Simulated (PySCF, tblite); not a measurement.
Isomers of [C7H14P]+ (charge +1), one GFN2-xTB conformer each. Single-point energies are computed at PBE0/pcSseg-1 (PySCF, gas phase, no added dispersion term), electronic only.

| SMILES | GFN2-xTB relative energy (kJ/mol) |
| --- | --- |
| C=C[P@H+](/C=C\C)CC | 42.5 |
| C[PH+](C1CC1)C1CC1 | 0.0 |
| C=C[P@@H+](C)C1CCC1 | 6.5 |
| C=C[P+](C)(C=C)CC | 44.0 |

Conformers: `[CH2:1]=[CH:2][P@H+:3](/[CH:4]=[CH:5]\[CH3:6])[CH2:7][CH3:8]` (charge +1) with C1–C2–P3–C4 -122°, C2–P3–C4–C5 146°, C2–P3–C7–C8 -178°; `[CH3:1][PH+:2]([CH:3]1[CH2:4][CH2:5]1)[CH:6]1[CH2:7][CH2:8]1` (charge +1) with C1–P2–C3–C4 -82°, C1–P2–C6–C7 153°; `[CH2:1]=[CH:2][P@@H+:3]([CH3:4])[CH:5]1[CH2:6][CH2:7][CH2:8]1` (charge +1) with C1–C2–P3–C4 124°, C2–P3–C5–C6 65°, P3–C5–C6–C7 127°, C5–C6–C7–C8 -10°, C6–C7–C8–C5 10°, P3–C5–C8–C7 -128°; `[CH2:1]=[CH:2][P+:3]([CH3:4])([CH:5]=[CH2:6])[CH2:7][CH3:8]` (charge +1) with C1–C2–P3–C4 177°, C2–P3–C5–C6 118°, C2–P3–C7–C8 180°.

Task: What does PBE0/pcSseg-1 give for the same structures?

Result: 
| SMILES | PBE0/pcSseg-1 E (Eh) | PBE0/pcSseg-1 (kJ/mol) | GFN2-xTB (kJ/mol) | point group |
| --- | --- | --- | --- | --- |
| C=C[P+](C)(C=C)CC | -615.73772 | 0.0 | 44.0 | C1 |
| C=C[P@H+](/C=C\C)CC | -615.72683 | 28.6 | 42.5 | C1 |
| C[PH+](C1CC1)C1CC1 | -615.72608 | 30.6 | 0.0 | near Cs |
| C=C[P@@H+](C)C1CCC1 | -615.72591 | 31.0 | 6.5 | C1 |

GFN2-xTB puts C[PH+](C1CC1)C1CC1 lowest instead; measured from each level's own lowest isomer, the values differ by up to 44.0 kJ/mol (C=C[P+](C)(C=C)CC: 44.0 against 0.0). As drawn, the highest has a four-membered ring, which the lowest lacks. Neighbours under 21 kJ/mol apart (C=C[P@H+](/C=C\C)CC and C[PH+](C1CC1)C1CC1; C[PH+](C1CC1)C1CC1 and C=C[P@@H+](C)C1CCC1) can change places with a better method, another conformer or zero-point energy.

Task: Which frontier levels and rotational constants go with these structures?

Result: 
| SMILES | HOMO (eV, PBE0/pcSseg-1) | LUMO (eV) | A, B, C (MHz) |
| --- | --- | --- | --- |
| C=C[P+](C)(C=C)CC | -12.52 | -5.42 | 1747, 1424, 1149 |
| C=C[P@H+](/C=C\C)CC | -12.23 | -5.44 | 2003, 1192, 863.1 |
| C[PH+](C1CC1)C1CC1 | -12.88 | -3.77 | 2628, 1210, 903.3 |
| C=C[P@@H+](C)C1CCC1 | -12.65 | -5.31 | 2610, 1161, 873.6 |

Task: What happens when harmonic zero-point energies from GFN2-xTB frequencies are added?

Result: 
```
             SMILES  ZPE (kJ/mol)  electronic (kJ/mol)  with ZPE (kJ/mol)
  C=C[P+](C)(C=C)CC         485.4                  0.0                0.0
C=C[P@H+](/C=C\C)CC         485.6                 28.6               28.7
 C[PH+](C1CC1)C1CC1         492.6                 30.6               37.8
C=C[P@@H+](C)C1CCC1         491.5                 31.0               37.1
```

The zero-point energies span 7.2 kJ/mol. The lowest isomer stays, but the order above it changes.

Wall-clock times with 22 atoms in the input, where recorded: PBE0/pcSseg-1 NMR shielding in PySCF (4 runs), 44 s to 2.4 min each. They ran on one thread of Arm Neoverse V1 (where recorded). Each time covers all that its run computed. Some hosts were shared with other jobs, which can slow a run.
